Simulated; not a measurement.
Reactions of C2H4AlFO, SMILES `C=C[O][AlH][F]`.

Isolated molecules relaxed with PBE0-D4/def2-TZVP; ΔE leaves out vibrations. CCSD(T)/CBS is the MP2 limit (def2-TZVPP, def2-QZVPP) plus CCSD(T) − MP2 in def2-TZVPP, frozen cores. This one scheme is used for every species, atoms too. Functionals use def2-TZVPP. Open shells (•) are unrestricted, without spin–orbit coupling. Spin–orbit coupling would lower the free atoms: a little for Al, C, F, O. def2 core potentials past Kr. For Sn outer-core shells are correlated without core-valence functions, so the limit isn't a true one: a few kJ/mol of doubt a bond, and 10 to 20 or more in all where bonds break to atoms. One conformer a species, not always the lowest.

```
                                               reaction  CCSD(T)/CBS(def2) (eV)
       `C=C[O][AlH][F]` + H₂O → `C=C[O][AlH][OH]` + H–F                       ?
`C=C[O][AlH][F]` + `[SnH4]` → `C=C[O][AlH][SnH3]` + H–F                    1.40
         `C=C[O][AlH][F]` → Al• + 2 C• + F• + 4 H• + O•                   37.87
                 `C=C[O][AlH][F]` → `C=[C](F)[AlH][OH]`                    1.96
           `C=C[O][AlH][F]` + H₂ → `C=C[O][AlH2]` + H–F                    1.73
```

Q: Fill in the missing values. (Estimate.)

A: Computed: `C=C[O][AlH][F]` + H₂O → `C=C[O][AlH][OH]` + H–F: +0.46 eV.

Largest T1 diagnostic: 0.018, for Al•.

Wall-clock times of runs on species here: PBE0-D4/def2-TZVP relaxation (9 runs), 0.15 to 47 s each. They ran on 2 to 4 threads of various AMD EPYC, Arm Neoverse and Intel Xeon processors (where recorded), plus one NVIDIA H100 GPU for one of the runs. Some shared hosts and GPUs; development build.
